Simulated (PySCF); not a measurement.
## Electronic absorption of trans-Mo(C2H4)2(CO)4

Species: trans-Mo(C2H4)2(CO)4, C8H8MoO4 (singlet state).
SMILES: `[O+]#[C-]->[Mo]12(<-[C-]#[O+])(<-[C-]#[O+])(<-[C-]#[O+])(<-[CH2]=[CH2]->1)<-[CH2]=[CH2]->2`

Theory: PySCF, TDDFT B3LYP/def2-SVPD, vertical, gas phase, core orbitals frozen in the response, def2 core potentials past Kr. Isolated species at its PBE0-D3(BJ)/def2-SVP geometry, gas phase. Spin–orbit coupling is left out.

```tsv
state	E (eV)	λ (nm)	f	main configurations (H = HOMO, L = LUMO)
S1	3.90	317.8	0.0000	H-2/H-1/H→L/L+1 (≥85%)
S2	3.93	315.4	0.0000	H-2/H-1/H→L/L+1 (≥86%)
S3	4.01	308.9	0.0016	H-2/H-1/H→L/L+1 (≥42%), H-2/H-1/H→L+2 (≥28%), H-2/H-1/H→L+3 (≥20%)
S4	4.01	308.8	0.0016	H-2/H-1/H→L/L+1 (≥42%), H-2/H-1/H→L+2 (≥28%), H-2/H-1/H→L+3 (≥20%)
S5	4.05	306.1	0.0000	H-2/H-1/H→L+2 (≥97%)
S6	4.05	305.9	0.0001	H-2/H-1/H→L/L+1 (≥91%)
S7	4.06	305.7	0.0008	H-2/H-1/H→L/L+1 (97%)
S8	4.12	300.6	0.0000	H-2/H-1/H→L+3 (≥93%)
```

Triplets, Tamm–Dancoff:

| state | E (eV) | λ (nm) | main configurations (H = HOMO, L = LUMO) |
| --- | --- | --- | --- |
| T1 | 3.65 | 339.8 | H-2/H-1/H→L/L+1 (≥92%) |
| T2 | 3.65 | 339.7 | H-2/H-1/H→L/L+1 (≥92%) |
| T3 | 3.77 | 328.5 | H-2/H-1/H→L/L+1 (≥74%), H-2/H-1/H→L+2 (≥15%) |
| T4 | 3.78 | 328.1 | H-2/H-1/H→L/L+1 (≥81%), H-2/H-1/H→L+3 (≥12%) |

The lowest singlet lies at 3.90 eV (318 nm, ultraviolet) and is dark (f under 0.0005); its leading configuration is HOMO-2/HOMO-1/HOMO→LUMO/LUMO+1 (≥85%). The most intense listed level is S3/S4 at 4.01 eV (309 nm, f = 0.0033 summed), 0.11 eV above S1. S3/S4 and S5/S6/S7 lie within about 0.01 eV of each other in each set; the point group D2d has degenerate representations, and within a degenerate level the listed configurations can mix freely. For S1 the Löwdin share of molybdenum is 49% in HOMO-1 and at most 16% in LUMO+1; for S3 the Löwdin share of molybdenum is 49% in HOMO and at most 16% in LUMO+1. The listed states span 0.22 eV. Orbital energies (eV): HOMO-3 -8.27, HOMO-2 -6.65, HOMO-1 -6.65, HOMO -6.65, LUMO -1.54, LUMO+1 -1.54, LUMO+2 -1.41. Orbitals of the list HOMO-3 to LUMO+2 that lie within 0.01 eV of each other are written together with a slash and their weights summed (≥ marks a lower bound); for degenerate orbitals outside that list single weights are arbitrary. The window holds the lowest 10 singlets. The highest level found (4.18 eV, f 0.0009 so far) is left out, since the window may have cut off a degenerate partner.

Hardware: 2 threads, Intel Xeon 6975P-C (x86_64) (shared host). Cost: 97 s wall, 3.6 min CPU (grids of density and orbitals included), 2.4 GiB resident at most.
